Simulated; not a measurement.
Results of a calculation; reference values are marked as such.
All-electron atom: Es in [Rn] 5f11 7s1.5 7p0.5 (fractional occupations, a model configuration). Level of theory: Dirac Kohn-Sham, exchange-only LDA, spin-unpolarised, spherical densities, point nucleus; open shells fill j = l - 1/2 first (a radial shooting solver on a logarithmic mesh with Libxc functionals). Some entries of the table are withheld. Estimate them.

orbital  occ.  eigenvalue (eV)  r(max) (bohr)  <r> (bohr)
1s1/2       2              (1)       0.007039     0.01217
2s1/2       2        -26683.47            (2)     0.05023
2p1/2       2        -25780.90        0.03012     0.04025
2p3/2       4        -20229.11        0.04003     0.05149
3s1/2       2        -6886.516         0.1225      0.1314
3p1/2       2        -6478.012         0.1129      0.1229
3p3/2       4        -5174.217         0.1324      0.1430
3d3/2       4        -4549.717         0.1011      0.1228
3d5/2       6        -4297.550         0.1062      0.1286
4s1/2       2        -1824.356         0.2717      0.2837
4p1/2       2        -1636.938         0.2671      0.2809
4p3/2       4        -1284.390         0.3041      0.3196
4d3/2       4        -993.2924         0.2907      0.3134
4d5/2       6        -930.4697         0.3010      0.3246
4f5/2       6              (3)         0.2513      0.3077
4f7/2       8              (4)         0.2558      0.3130
5s1/2       2        -416.6230         0.5535      0.5776
5p1/2       2        -339.9213         0.5654      0.5958
5p3/2       4        -248.8944         0.6397      0.6776
5d3/2       4        -138.0185         0.6785      0.7429
5d5/2       6        -124.5661         0.7020      0.7711
6s1/2       2         -57.4444          1.164         (5)
6p1/2       2         -34.9146          1.264       1.432
6p3/2       4         -21.1458          1.487       1.725
5f5/2       6          -4.8365         0.8416       1.148
7s1/2     1.5          -3.8118          3.208       3.882
5f7/2       5          -3.0671         0.8600       1.203
7p1/2     0.5          -1.0841          4.381         (6)
7p3/2       0          -0.5589          5.576         (7)

Answer. 
(1) 1s1/2 eigenvalue (eV): -138868.8
(2) 2s1/2 r(max) (bohr): 0.04318
(3) 4f5/2 eigenvalue (eV): -546.4981
(4) 4f7/2 eigenvalue (eV): -529.1604
(5) 6s1/2 <r> (bohr): 1.279
(6) 7p1/2 <r> (bohr): 5.643
(7) 7p3/2 <r> (bohr): 7.253

Time and hardware: the run behind this needed 0.32 s of wall time on one thread (processor not recorded).
